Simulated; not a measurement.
`C[O][Sb]([SiH3])[O]C`. Charge 0, multiplicity 1. Sb takes the def2 core potential.

```xyz
15

C     2.198    0.891    0.576
O     1.031    0.277    1.066
Sb    0.164   -1.141    0.009
Si   -1.663   -1.332    1.831
O    -1.062   -0.043   -1.070
C    -0.633    0.458   -2.312
H     2.776    1.267    1.425
H     1.957    1.740   -0.076
H     2.840    0.200    0.011
H    -2.758   -2.212    1.342
H    -2.186    0.025    2.125
H    -1.077   -1.937    3.056
H     0.047   -0.227   -2.838
H    -1.511    0.610   -2.947
H    -0.124    1.423   -2.198
```

(1) List the harmonic frequencies (cm⁻¹, unscaled) at PBE0-D4/def2-TZVP. (Best estimate.)

(2) Is this a minimum?

(3) Give the ideal-gas thermochemistry at 298.15 K and 1 bar (rigid rotor, harmonic oscillator; point group Cs, symmetry number 1).

## Answers

(1) The calculation gave: 55, 56, 77, 86, 90, 92, 96, 223, 237, 253, 311, 474, 480, 543, 560, 842, 929, 935, 1097, 1116, 1172, 1172, 1194, 1194, 1469, 1475, 1482, 1486, 1497, 1501, 2214, 2228, 2249, 2985, 2988, 3047, 3049, 3090, 3091.

(2) Yes, all 39 modes are real.

(3) Zero-point energy 281.9 kJ/mol; H(298) − E = 314.2 kJ/mol; entropy 456.8 J/(mol·K), of which translation 175.8, rotation 122.3, vibration 158.7; G(298) − E = 178.0 kJ/mol. Modes under 100 cm⁻¹ are hindered rotations or soft bends, so the harmonic entropy is rough.

Wall times of runs on this molecule (15 atoms): PBE0-D4/def2-TZVP relaxation, 31 s; PBE0-D4/def2-TZVP vibrational analysis, 3 min. They ran on one NVIDIA H100 GPU, with 2 threads of AMD EPYC 7R13. The hosts and some GPUs were shared, so the times are rough. The program was a development build.
